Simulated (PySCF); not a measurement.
## n,2-dimethylpropanamide (CNC(=O)C(C)C, C5H11NO)

Cartesian coordinates in Å; atom numbers follow the order of the lines, from 1:
```xyz
18

C     2.503   -0.173   -0.107
N     1.091   -0.042    0.126
C     0.161   -0.364   -0.813
O     0.451   -0.786   -1.917
C    -1.290   -0.152   -0.397
C    -1.902    0.929   -1.285
C    -2.045   -1.471   -0.519
H     2.968   -0.895    0.585
H     2.628   -0.540   -1.134
H     3.025    0.792   -0.009
H     0.767    0.295    1.022
H    -1.322    0.188    0.654
H    -1.841    0.621   -2.339
H    -2.959    1.096   -1.028
H    -1.368    1.887   -1.181
H    -3.115   -1.333   -0.300
H    -1.943   -1.860   -1.543
H    -1.648   -2.229    0.173
```

The calculation used quadratic response CAM-B3LYP/aug-cc-pVDZ first hyperpolarisability, Taylor convention, gas phase in PySCF 2.14.0. Geometry: PBE0-D3(BJ)/def2-SVP.

Q: Give β for the processes computed.

A: In au, Taylor convention; the vector part is βᵢ = ⅓ Σⱼ (βᵢⱼⱼ + βⱼᵢⱼ + βⱼⱼᵢ); β∥ is 3/5 of the vector part along the dipole, the dipole points from − to +:
```csv
process,λ (nm),β vector norm,β∥,β HRS,depolarisation ratio
"static β(0;0,0)",∞,63.5,-5.0,32.9,2.98
"second harmonic β(−2ω;ω,ω)",1907,65.9,-4.4,34.2,2.97
"Pockels β(−ω;ω,0)",1907,64.3,-4.8,–,–
"second harmonic β(−2ω;ω,ω)",1064,72.0,-2.8,37.5,2.95
"Pockels β(−ω;ω,0)",1064,66.1,-4.3,–,–
```

Q: Which lowest excitations, dipole and polarisabilities go with it?

A: S1 5.87 eV (f = 0.001); S2 6.09 eV (f = 0.000); S3 6.49 eV (f = 0.003); dipole 3.63 D; isotropic α 75.3 au static, 75.4 au at 1907 nm, 75.8 au at 1064 nm, 76.0 au at 953.5 nm, 77.6 au at 532 nm.

Run time: the PySCF run behind this (18 atoms in its input) needed 62 s (wall time) on one thread of Arm Neoverse V1, with a peak memory of 1.1 GiB. The host was shared with other jobs, which can slow a run.
